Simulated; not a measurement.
The gradient vanishes at this geometry of CF2.

```xyz
3

F     -1.0279    -0.2632    -0.0257
C      0.0014     0.5306    -0.0094
F      1.0266    -0.2674     0.0352
```
Charge 0, spin multiplicity 1.

Problem. Minimum or saddle, according to r2SCANh/def2-TZVP, unrestricted?

Solution. Minimum. Modes (cm⁻¹): 681, 1130, 1247. No other multiplicity that converged ends lower. At this point <S²> = 0.00.
